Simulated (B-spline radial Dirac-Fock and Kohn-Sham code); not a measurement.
**Successive ionisation energies of meitnerium: Dirac-Fock against NIST**

Model: Dirac-Fock energy differences between relaxed states, corrected for Breit and QED terms. Program: a B-spline atomic structure program. Each value is the difference of the configuration-average energies of two neighbouring ions in their tabulated ground configurations. Electron correlation is not included. NIST's values refer to the lowest levels; many for high charge states are themselves semi-empirical or theoretical. Where a p, d or f shell is open in either ion the computed value averages over both j values and all terms, while the table refers to the lowest levels; that difference holds spin-orbit splitting (largest in heavy or highly charged ions), term energies where several electrons share open shells, and correlation, and it can reach 10 % or more.

```
   ion  configuration  computed (eV)    NIST (eV)         kind  NIST − computed (eV)
 Mt⁸³⁺       [Ar] 3d8        12057.6  11870 ± 190  theoretical               -187.56
 Mt⁸⁴⁺       [Ar] 3d7        12275.9  12100 ± 200  theoretical               -175.90
 Mt⁸⁵⁺       [Ar] 3d6        12495.9  12320 ± 220  theoretical               -175.90
 Mt⁸⁶⁺       [Ar] 3d5        12717.6  12530 ± 240  theoretical               -187.55
 Mt⁸⁷⁺       [Ar] 3d4        12940.9  13200 ± 250  theoretical               +259.14
 Mt⁸⁸⁺       [Ar] 3d3        13165.8  13400 ± 300  theoretical               +234.18
 Mt⁸⁹⁺       [Ar] 3d2        13392.4  13700 ± 300  theoretical               +307.56
 Mt⁹⁰⁺       [Ar] 3d1        13620.7  13900 ± 300  theoretical               +279.29
 Mt⁹¹⁺   [Ne] 3s2 3p6        15374.0  14500 ± 300  theoretical               -873.97
 Mt⁹²⁺   [Ne] 3s2 3p5        15583.9  14700 ± 400  theoretical               -883.92
 Mt⁹³⁺   [Ne] 3s2 3p4        15795.0  14900 ± 400  theoretical               -895.02
 Mt⁹⁴⁺   [Ne] 3s2 3p3        16007.2  15100 ± 400  theoretical               -907.24
 Mt⁹⁵⁺   [Ne] 3s2 3p2        16220.6  17900 ± 400  theoretical              +1679.42
 Mt⁹⁶⁺   [Ne] 3s2 3p1        16435.1  18200 ± 400  theoretical              +1764.95
 Mt⁹⁷⁺       [Ne] 3s2        18666.2  18700 ± 400  theoretical                +33.85
 Mt⁹⁸⁺       [Ne] 3s1        18899.7  18900 ± 500  theoretical                 +0.31
 Mt⁹⁹⁺   [He] 2s2 2p6        39822.4  36700 ± 500  theoretical              -3122.38
Mt¹⁰⁰⁺   [He] 2s2 2p5        40409.5  37200 ± 500  theoretical              -3209.50
Mt¹⁰¹⁺   [He] 2s2 2p4        41001.0  37800 ± 500  theoretical              -3201.01
Mt¹⁰²⁺   [He] 2s2 2p3        41596.9  38300 ± 500  theoretical              -3296.93
Mt¹⁰³⁺   [He] 2s2 2p2        42197.3  48500 ± 500  theoretical              +6302.73
Mt¹⁰⁴⁺   [He] 2s2 2p1        42802.1  49400 ± 600  theoretical              +6597.94
Mt¹⁰⁷⁺            1s2       196399.0  196392 ± 14  theoretical                 -7.00
Mt¹⁰⁸⁺            1s1       199587.8  199605 ± 15  theoretical                +17.24
```
